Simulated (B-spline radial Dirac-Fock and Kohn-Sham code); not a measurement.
## Internal conversion coefficients of Og at 223 keV

Z = 118 (oganesson), transition energy 223 keV. The computed values come from a radial finite-basis atomic code: a Dirac-Hartree-Slater potential of the neutral atom with a Latter tail (no hole, which puts coefficients of high multipoles low close above an edge), finite nucleus with surface currents. The K shell is not open to conversion at this energy. Subshells that would emit electrons below 1 keV are left out.

Input of the calculation (task.json; shells as n, l, electrons):

```json
{"items": [{
  "Z": 118,
  "q": 0,
  "cfg": [[1, 0, 2], [2, 0, 2], [2, 1, 6], [3, 0, 2], [3, 1, 6], [3, 2, 10], [4, 0, 2], [4, 1, 6], [4, 2, 10], [4, 3, 14], [5, 0, 2], [5, 1, 6], [5, 2, 10], [5, 3, 14], [6, 0, 2], [6, 1, 6], [6, 2, 10], [7, 0, 2], [7, 1, 6]],
  "A": 295,
  "rrms": 6.1352,
  "do": "conversion",
  "gamma": [223.0],
  "edges": {"L1": 46563.01, "L2": 45741.55, "L3": 30838.72, "M1": 12688.18, "M2": 12210.45, "M3": 8565.15, "M4": 7737.11, "M5": 7159.64, "N1": 3755.03, "N2": 3503.39, "N3": 2441.66, "N4": 2031.89, "N5": 1870.97, "N6": 1334.62, "N7": 1286.13, "O1": 1046.95, "O2": 927.81, "O3": 609.98, "O4": 431.21, "O5": 387.91, "O6": 172.09, "O7": 161.85, "P1": 229.42, "P2": 181.86, "P3": 104.31}
}]}
```

Run with: `python xray2_run.py task.json out`

| subshell | electron energy (keV) | E1 | E5 | M1 | M3 | M4 |
| --- | --- | --- | --- | --- | --- | --- |
| L1 | 176.44 | 0.0126 | 64.9 | 4.81 | 63.9 | 221 |
| L2 | 177.26 | 0.0120 | 748 | 1.25 | 14.2 | 57.8 |
| L3 | 192.16 | 0.00452 | 104 | 0.00586 | 51.3 | 468 |
| M1 | 210.31 | 0.00308 | 36.3 | 1.21 | 22.4 | 95.2 |
| M2 | 210.79 | 0.00293 | 340 | 0.354 | 5.37 | 25.4 |
| M3 | 214.43 | 0.00126 | 40.3 | 0.00178 | 18.8 | 192 |
| M4 | 215.26 | 9.53e-05 | 61.2 | 0.000120 | 0.407 | 5.26 |
| M5 | 215.84 | 8.79e-05 | 24.3 | 5.28e-05 | 0.164 | 9.07 |
| N1 | 219.24 | 0.000914 | 13.2 | 0.359 | 7.25 | 32.3 |
| N2 | 219.50 | 0.000853 | 116 | 0.106 | 1.74 | 8.55 |
| N3 | 220.56 | 0.000379 | 13.3 | 0.000548 | 6.06 | 64.2 |
| N4 | 220.97 | 3.37e-05 | 24.1 | 4.36e-05 | 0.156 | 2.07 |
| N5 | 221.13 | 3.12e-05 | 9.54 | 1.90e-05 | 0.0628 | 3.54 |
| N6 | 221.67 | 4.18e-07 | 0.0973 | 2.63e-07 | 0.000320 | 0.0148 |
| N7 | 221.71 | 4.85e-07 | 0.109 | 2.37e-07 | 9.18e-06 | 0.00326 |
| total |  | 0.0396 | 1670 | 8.29 | 198 | 1230 |

Q: For a pure M4 transition, what fraction of decays emits a photon?

A: 1/(1 + α) = 0.000813 with the total α = 1230; the total includes the outer subshells that are not listed.
